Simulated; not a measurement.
Values are calculated unless marked as measured or tabulated.
How relativity changes the ionisation of the curium ion Cm+ ([Rn] 5f7 7s2) to Cm2+ ([Rn] 5f8). Spin-unpolarised spherical Kohn-Sham, PBEsol, point nucleus unless stated (finite: rms radius 5.8153 fm), a radial shooting solver on a logarithmic mesh with Libxc functionals. A level marked "c x" has the speed of light scaled by that factor and shares open shells by 2j + 1; other Dirac levels either fill j = l - 1/2 first or share by 2j + 1.

\begin{tabular}{lrrrrr}
level & E(Cm+) (hartree) & E(Cm2+) (hartree) & IE (eV) & HOMO & <r> HOMO (bohr) \\ \hline
non-rel. & -28391.1793 & -28391.2223 & -1.173 & 7s & 3.967 \\
scalar-rel. & -31218.0486 & -31217.6901 & 9.755 & 7s & 3.459 \\
scalar-rel., finite nucleus & -31191.6610 & -31191.3046 & 9.699 & 7s & 3.463 \\
Dirac, 2j+1 shares & -31358.6746 & -31358.3070 & 10.005 & 7s1/2 & 3.464 \\
Dirac, low j first & -31358.8289 & -31358.4309 & 10.828 & 7s1/2 & 3.469 \\
Dirac, 2j+1 shares, finite nucleus & -31331.6757 & -31331.3102 & 9.947 & 7s1/2 & 3.468 \\
Dirac, c x 0.85 & -33243.9607 & -33243.3796 & 15.814 & 5f7/2 & 1.327 \\
Dirac, c x 10 & -28413.5737 & -28413.6131 & -1.074 & 7s1/2 & 3.963 \\
Dirac, c x 100 & -28391.4027 & -28391.4458 & -1.172 & 7s1/2 & 3.967 \\
\end{tabular}

NIST Atomic Spectra Database: 12.4 eV (semi-empirical). The relativistic part of the total energy of Cm+ is -2940 hartree (Dirac, 2j+1 shares, finite nucleus), 10 % of the non-relativistic value. Spin polarisation and multiplet splitting of open shells are left out at every level.

Beside tabulated values, note that relativity, absent from the non-relativistic runs, is large for the heavy elements, and spin-unpolarised runs miss the spin-polarisation part of the exchange energy of open shells, and scalar-relativistic runs lack spin-orbit coupling.

Run times: 18 timed runs behind this needed 0.19 to 0.34 s of wall time each (median 0.29 s), on one thread (processor not recorded).
